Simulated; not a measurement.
Results of a calculation; reference values are marked as such.
Species: Lr. Configuration: [Rn] 5f13 6d1 7s2 7p1 (not the ground configuration).

Level of theory: Dirac Kohn-Sham, PBE, spin-unpolarised, spherical densities, finite nucleus; open shells are shared between the two j in proportion to 2j + 1; Fermi nuclear charge, rms radius 5.95 fm (estimated from 0.836 A^(1/3) + 0.57 fm) (a radial shooting solver on a logarithmic mesh with Libxc functionals).

Energy parts (Ry):
part                        energy
total                  -75451.9766
kinetic                 99301.6245
electron-nucleus      -201163.9651
Hartree                 27598.1852
exchange-correlation    -1187.8212

Orbitals (lengths in bohr, moments of r in powers of bohr; <r^-3> diverges for s and p1/2; r(90%) holds 90 % of the orbital's charge):
| orbital | occ. | eigenvalue (Ry) | <r^4> | <r> | r(90%) | <r^-3> |
|---|---|---|---|---|---|---|
| 1s1/2 | 2 | -11264.38 | 1.047e-07 | 0.01143 | 0.0215 | - |
| 2s1/2 | 2 | -2201.062 | 0.00001332 | 0.04704 | 0.0753 | - |
| 2p1/2 | 2 | -2135.090 | 7.271e-06 | 0.03733 | 0.0643 | - |
| 2p3/2 | 4 | -1633.097 | 0.00001720 | 0.04918 | 0.0801 | 53710 |
| 3s1/2 | 2 | -575.2653 | 0.0004737 | 0.1234 | 0.183 | - |
| 3p1/2 | 2 | -544.0670 | 0.0003909 | 0.1149 | 0.175 | - |
| 3p3/2 | 4 | -425.0461 | 0.0007288 | 0.1361 | 0.204 | 14020 |
| 3d3/2 | 4 | -376.0586 | 0.0004475 | 0.1165 | 0.181 | 2523 |
| 3d5/2 | 6 | -353.7514 | 0.0005293 | 0.1225 | 0.189 | 1800 |
| 4s1/2 | 2 | -156.2100 | 0.009119 | 0.2656 | 0.381 | - |
| 4p1/2 | 2 | -141.4603 | 0.008985 | 0.2620 | 0.380 | - |
| 4p3/2 | 4 | -108.7234 | 0.01551 | 0.3018 | 0.435 | 3936 |
| 4d3/2 | 4 | -85.53156 | 0.01527 | 0.2947 | 0.435 | 681.3 |
| 4d5/2 | 6 | -79.82723 | 0.01757 | 0.3059 | 0.451 | 470.9 |
| 4f5/2 | 6 | -49.27287 | 0.01574 | 0.2872 | 0.440 | 123.9 |
| 4f7/2 | 8 | -47.66047 | 0.01682 | 0.2925 | 0.447 | 114.0 |
| 5s1/2 | 2 | -37.00693 | 0.1441 | 0.5359 | 0.755 | - |
| 5p1/2 | 2 | -30.77519 | 0.1636 | 0.5498 | 0.781 | - |
| 5p3/2 | 4 | -22.07109 | 0.2864 | 0.6323 | 0.898 | 1039 |
| 5d3/2 | 4 | -12.95863 | 0.4247 | 0.6853 | 0.993 | 156.2 |
| 5d5/2 | 6 | -11.68033 | 0.4985 | 0.7128 | 1.03 | 105.7 |
| 6s1/2 | 2 | -5.65734 | 3.299 | 1.165 | 1.65 | - |
| 6p1/2 | 2 | -3.72142 | 5.085 | 1.283 | 1.84 | - |
| 6p3/2 | 4 | -2.29760 | 11.16 | 1.550 | 2.25 | 156.2 |
| 5f5/2 | 5.57143 | -1.52286 | 2.353 | 0.9499 | 1.49 | 16.43 |
| 5f7/2 | 7.42857 | -1.31932 | 2.746 | 0.9797 | 1.54 | 14.64 |
| 7s1/2 | 2 | -0.52543 | 208.9 | 3.203 | 4.69 | - |
| 6d3/2 | 0.4 | -0.34898 | 103.7 | 2.463 | 3.89 | 9.753 |
| 6d5/2 | 0.6 | -0.27452 | 152.7 | 2.687 | 4.28 | 5.839 |
| 7p1/2 | 0.333333 | -0.22148 | 674.2 | 4.173 | 6.28 | - |
| 7p3/2 | 0.666667 | -0.12943 | 1763 | 5.275 | 8.00 | 9.715 |

The highest occupied level is 7p3/2 at -1.761 eV. The electron density at the nucleus is 1.574e+07 e/bohr^3.

Timing: the run behind this needed 0.33 s on one thread (processor not recorded).
